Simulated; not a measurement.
The structure below was handed to an optimiser as a first guess. [Ga(Et)2]+, reference geometry (rough xTB geometry).

```xyz
15

Ga    -0.0994     0.0155     0.2246
C      1.6495    -0.8766     1.0551
C      1.6781    -2.3615     0.7305
H      1.6028    -0.6891     2.1340
H      2.5032    -0.3428     0.6221
H      1.7038    -2.5393    -0.3460
H      0.8237    -2.8847     1.1603
H      2.5819    -2.7981     1.1570
C     -1.8313     0.9201    -0.6259
C     -1.5162     2.3252    -1.1105
H     -2.5892     0.9145     0.1657
H     -2.1432     0.2607    -1.4444
H     -0.7442     2.3247    -1.8819
H     -1.2028     2.9748    -0.2920
H     -2.4169     2.7563    -1.5486
```
Charge +1, spin multiplicity 1.

Method: B3LYP (VWN5)/def2-TZVP, restricted as run.

After 6 energy evaluations the energy has fallen by 6.96 kcal/mol and the intended bonds are there, in a shape that is linear. The end point (C2): very flat minimum (lowest mode 2i cm⁻¹; its symmetry is not resolved).

Final geometry:
```xyz
15

Ga    -0.0920     0.0207     0.2125
C      1.5003    -0.8149     0.9748
C      1.6133    -2.3238     0.7000
H      1.4620    -0.5953     2.0460
H      2.3484    -0.2592     0.5636
H      1.6719    -2.5484    -0.3653
H      0.7825    -2.8864     1.1265
H      2.5297    -2.6948     1.1623
C     -1.6787     0.8554    -0.5622
C     -1.4505     2.2866    -1.0767
H     -2.4413     0.8186     0.2215
H     -2.0053     0.1809    -1.3594
H     -0.7057     2.3279    -1.8720
H     -1.1464     2.9693    -0.2829
H     -2.3884     2.6629    -1.4887
```

Bonds are judged by distance (1.2 times the sum of covalent radii, 1.32 for bridging hydrogen, 1.5 where pieces are held stiffly; atoms across a flat four-ring of two O, N, S or halogen bridges, and doubly bridged s-block atoms, are not joined).
